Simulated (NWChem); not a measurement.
System: CH8AlN; SMILES of its parts N.[CH3][AlH2]

NWChem input:

```
start job
memory heap 200 mb stack 900 mb global 1100 mb
geometry units angstroms noautoz
  Al    -0.700856     0.106510    -0.128438
  H     -1.668354    -0.131389     1.136328
  H     -1.301094    -0.284938    -1.570226
  C      0.595969     1.610360    -0.037771
  H      1.122455     1.669155     0.925365
  H      0.080843     2.573127    -0.162169
  H      1.360063     1.569893    -0.826949
  N      0.539923    -1.565031     0.134769
  H      1.246865    -1.631452    -0.597991
  H     -0.014791    -2.420945     0.106775
  H      1.023804    -1.540217     1.032742
end
basis spherical
  * library def2-tzvp
end
dft
  xc pbe0
  iterations 150
  mulliken
end
task dft energy
```

Geometry: optimised at B3LYP/6-31G* (spherical d).

### Question
Give the results of this calculation. (PBE0/def2-TZVP.) Quantities: energy (Ha); highest occupied level (eV); orbital gap (eV); dipole (D).

### Answer
The energy (Ha) is -339.93 and the highest occupied level (eV) is -7.12. The orbital gap (eV) comes out as 6.90. The dipole (D) is 5.26.
